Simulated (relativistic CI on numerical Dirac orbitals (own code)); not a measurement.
**Radial parameters of Fl XC**

Calculated at this level of theory: Dirac-Coulomb-Breit CI, separate exchange-only KLI orbitals for each configuration, model QED (radiative potential, 1s self-energy scaled to tabulated hydrogen-like ionisation energies up to Z = 110 and extrapolated), unscaled Slater integrals (own radial code, finite nucleus).

Slater integrals F^k, G^k are unscaled and averaged over j, outside the closed core [Ne]; ζ comes from projecting the Hamiltonian with its Breit term on Σ l·s of the shell.

- 3s2 3p6 3d7: F^2(3d,3d) = 1.0097e+06, F^4(3d,3d) = 651370, ζ(3d) = 1.7057e+06 cm⁻¹; <r>(3d) = 0.1007, <r^2>(3d) = 0.01177 (bohr units).
- 3s2 3p5 3d8: ζ(3p) = 1.665e+07, F^2(3d,3d) = 1.0091e+06, F^4(3d,3d) = 650990, F^2(3p,3d) = 892140, G^1(3p,3d) = 960860, G^3(3p,3d) = 633150, ζ(3d) = 1.6993e+06 cm⁻¹; <r>(3p) = 0.1073, <r^2>(3p) = 0.0136, <r>(3d) = 0.1007, <r^2>(3d) = 0.01178 (bohr units).
- 3s2 3p4 3d9: F^2(3p,3p) = 866230, ζ(3p) = 1.6654e+07, F^2(3p,3d) = 891910, G^1(3p,3d) = 960950, G^3(3p,3d) = 633100, ζ(3d) = 1.6928e+06 cm⁻¹; <r>(3p) = 0.1073, <r^2>(3p) = 0.01361, <r>(3d) = 0.1008, <r^2>(3d) = 0.01179 (bohr units).

(1) Give the Racah parameters of the d shell in 3s2 3p6 3d7.

Averages of the first 10 configurations, taken without configuration mixing, which lowers the lowest level and can move excited configurations by several eV; other configurations of the list can lie among them:

| Configuration | Parity | States | Average energy above the lowest level (eV) |
| --- | --- | --- | --- |
| 3s2 3p6 3d7 | even | 120 | 656.4 |
| 3s2 3p5 3d8 | odd | 270 | 2649.2 |
| 3s2 3p4 3d9 | even | 150 | 4656.5 |
| 3s 3p6 3d8 | even | 90 | 5179.9 |
| 3p6 3d9 | even | 10 | 9724.2 |
| 3s2 3p6 3d6 4s | even | 420 | 5161.8 |
| 3s 3p5 3d9 | odd | 120 | 7169.7 |
| 3s2 3p6 3d6 4p | odd | 1260 | 6127.5 |
| 3s2 3p6 3d6 4d | even | 2100 | 6899.5 |
| 3s2 3p4 3d8 4s | even | 1350 | 9134.9 |

Answers

(1) B = F²/49 − 5F⁴/441 = 13220 cm⁻¹ and C = 35F⁴/441 = 51696 cm⁻¹.

Time and hardware: the run behind this took 1.2 s on one thread (processor not recorded).
